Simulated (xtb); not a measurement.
xtb input:

```bash
xtb mol.xyz --gfn 1 --opt tight --chrg 0 --uhf 0
```
mol.xyz:
```
2

Al    -0.00000000    -0.00000000    -1.22411171
Cl     0.00000000     0.00000000     0.93608542
```

### Question
What final total energy does it print?

### Answer
-5.62506 Eh (GFN1-xTB).
